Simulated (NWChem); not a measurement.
Species: CH4N2O2Si; SMILES N[Si@@]1(O)N=CO1

```xyz
10

N     -1.2671     1.3957     0.2128
Si     0.0305     0.3290     0.1369
O      1.3914     1.2422     0.0548
N     -0.1088    -1.1511     1.1019
C     -0.0536    -1.7378    -0.0387
O      0.0861    -0.9246    -1.1155
H     -1.2209     2.3470    -0.1278
H     -2.1751     1.1268     0.5669
H      2.1774     0.8079    -0.2901
H     -0.1090    -2.8203    -0.2389
```
Atoms are numbered in this order, from 1.

Geometry: optimised at PBE0/def2-SVP.

 Unshifted, non-relativistic core excitations; the lowest 4 roots alone, so stronger bands may lie above.

### Question
List the first Si K-edge excitations from B3LYP/6-311G** (spherical d), restricted-window TDA (NWChem).

### Answer
```json
[
 {"state": "S1", "energy (eV)": "1798.6", "dipole oscillator strength": "0.0009", "leading excitation (squared amplitude)": "1s of atom 2 or its equivalents → LUMO (0.99)"},
 {"state": "S2", "energy (eV)": "1799.5", "dipole oscillator strength": "0.0002", "leading excitation (squared amplitude)": "1s of atom 2 or its equivalents → LUMO+1 (0.97)"},
 {"state": "S3", "energy (eV)": "1800.5", "dipole oscillator strength": "0.0048", "leading excitation (squared amplitude)": "1s of atom 2 or its equivalents → LUMO+4 (0.51)"},
 {"state": "S4", "energy (eV)": "1800.7", "dipole oscillator strength": "0.0004", "leading excitation (squared amplitude)": "1s of atom 2 or its equivalents → LUMO+2 (0.98)"}
]
```
